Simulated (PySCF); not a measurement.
Record of a relaxation.

C7H4ClN.
Bonds: N1–C2 (triple), C2–C3, C3–C4 (aromatic), C4–C5 (aromatic), C5–C6 (aromatic), C6–C7 (aromatic), C7–C8 (aromatic), C8–Cl9, C3–C8 (aromatic). Hydrogens: H10 on C4; H11 on C5; H12 on C6; H13 on C7.

Computed by this run: PBE0/def2-SV(P) geometry optimisation, gas phase in PySCF; density fitting, grid level 1; the optimiser is geomeTRIC in internal coordinates, started from a GFN2-xTB structure. The frame can shift and turn from step to step; on so coarse a grid that alone can change the energy by a few meV, and forces under 0.02 eV/Å are noise.

Step 0: E = -21310.9524 eV, largest atomic force 1.782 eV/Å
```
atom  x, y, z in Å  |  force x, y, z in eV/Å
N1      3.434    1.053   -0.180    1.686   0.572  -0.083
C2      2.341    0.714   -0.121   -0.981  -0.375   0.050
C3      0.985    0.319   -0.050   -0.118   0.011   0.006
C4     -0.016    1.290    0.007   -0.025  -0.144  -0.001
C5     -1.343    0.913    0.075   -0.017  -0.008   0.001
C6     -1.682   -0.432    0.085    0.110   0.051  -0.010
C7     -0.700   -1.406    0.028    0.041   0.017  -0.001
C8      0.633   -1.034   -0.039    0.306  -0.304  -0.022
Cl9     1.868   -2.239   -0.110   -0.120   0.021   0.010
H10     0.266    2.333   -0.003    0.124   0.458  -0.003
H11    -2.113    1.667    0.119   -0.385   0.379   0.022
H12    -2.719   -0.726    0.137   -0.520  -0.164   0.028
H13    -0.959   -2.452    0.035   -0.100  -0.514   0.004
```

Step 1: E = -21310.9980 eV, largest atomic force 0.110 eV/Å
```
atom  x, y, z in Å  |  force x, y, z in eV/Å
N1      3.384    1.365   -0.078    0.012   0.021   0.006
C2      2.283    1.008   -0.023    0.018  -0.025  -0.005
C3      0.911    0.609    0.043   -0.021  -0.038  -0.001
C4     -0.098    1.583    0.094    0.034   0.105  -0.001
C5     -1.435    1.213    0.159   -0.054   0.051   0.002
C6     -1.780   -0.138    0.171   -0.083  -0.027   0.005
C7     -0.794   -1.119    0.121   -0.004  -0.065  -0.002
C8      0.549   -0.751    0.058   -0.044   0.011   0.006
Cl9     1.756   -1.974    0.001    0.071  -0.025  -0.005
H10     0.190    2.638    0.083   -0.010  -0.041   0.000
H11    -2.212    1.982    0.200    0.029  -0.023  -0.004
H12    -2.832   -0.437    0.222    0.042   0.013  -0.003
H13    -1.053   -2.181    0.131    0.010   0.041   0.001
```

Step 2: E = -21310.9985 eV, largest atomic force 0.034 eV/Å
```
atom  x, y, z in Å  |  force x, y, z in eV/Å
N1      3.381    1.369   -0.073   -0.003   0.014   0.005
C2      2.281    1.008   -0.021    0.018  -0.028  -0.005
C3      0.909    0.607    0.043    0.009   0.019   0.001
C4     -0.098    1.584    0.093   -0.009  -0.029   0.000
C5     -1.435    1.213    0.157   -0.009   0.006   0.000
C6     -1.780   -0.139    0.171   -0.003   0.000   0.000
C7     -0.794   -1.122    0.121    0.018   0.012  -0.001
C8      0.548   -0.753    0.058   -0.026   0.012   0.002
Cl9     1.763   -1.971   -0.001    0.009  -0.001   0.000
H10     0.191    2.638    0.082    0.000  -0.004  -0.001
H11    -2.212    1.982    0.197   -0.003  -0.001  -0.002
H12    -2.832   -0.437    0.221    0.000   0.001  -0.001
H13    -1.054   -2.183    0.132   -0.002   0.001   0.001
```

Step 3: E = -21310.9985 eV, largest atomic force 0.047 eV/Å
```
atom  x, y, z in Å  |  force x, y, z in eV/Å
N1      3.383    1.369   -0.068   -0.008   0.004   0.004
C2      2.283    1.007   -0.019   -0.006   0.005  -0.003
C3      0.910    0.608    0.043   -0.013   0.002   0.003
C4     -0.100    1.583    0.093    0.009   0.010  -0.001
C5     -1.438    1.213    0.156    0.032  -0.035  -0.002
C6     -1.782   -0.140    0.170    0.025   0.011  -0.002
C7     -0.793   -1.121    0.121    0.006   0.000   0.000
C8      0.549   -0.752    0.058   -0.013  -0.001   0.001
Cl9     1.767   -1.968    0.000   -0.015   0.002   0.002
H10     0.188    2.637    0.081    0.003   0.015  -0.001
H11    -2.215    1.981    0.195   -0.004   0.006  -0.001
H12    -2.832   -0.439    0.220   -0.010  -0.007  -0.001
H13    -1.052   -2.181    0.132   -0.004  -0.013   0.000
```

Step 4: E = -21310.9986 eV, largest atomic force under 0.02 eV/Å
```
atom  x, y, z in Å  |  force x, y, z in eV/Å
N1      3.382    1.371   -0.068   -0.004   0.005   0.003
C2      2.282    1.008   -0.019   -0.003  -0.005  -0.002
C3      0.910    0.608    0.043   -0.004   0.003   0.003
C4     -0.099    1.583    0.092    0.002  -0.001   0.000
C5     -1.437    1.212    0.155    0.008  -0.012  -0.001
C6     -1.781   -0.140    0.170    0.010   0.007  -0.002
C7     -0.794   -1.122    0.121    0.004   0.004   0.000
C8      0.549   -0.752    0.058    0.001  -0.003   0.000
Cl9     1.766   -1.969    0.000   -0.005  -0.001   0.002
H10     0.189    2.637    0.081    0.000   0.006   0.000
H11    -2.214    1.981    0.194   -0.003   0.003  -0.001
H12    -2.832   -0.439    0.220   -0.005  -0.003  -0.001
H13    -1.053   -2.182    0.132   -0.001  -0.005   0.000
```

**Question.** Summarise the path.

**Answer.** The energy falls by 1.06 kcal/mol from step 0 to step 4; nine tenths of that is first reached at step 1. It falls at every step. The largest force goes from 1.782 to under 0.02 eV/Å. Among the bonds C2–C3 changes most, from 1.415 to 1.431 Å; the atoms move by 0.021 Å rms after alignment.

What follows is the cost of the whole optimisation. The run took 31 s wall on Arm Neoverse V1, one thread, shared host with 32 logical CPUs at a one-minute load of 8.3, and the process peaked at 0.61 GiB of memory.
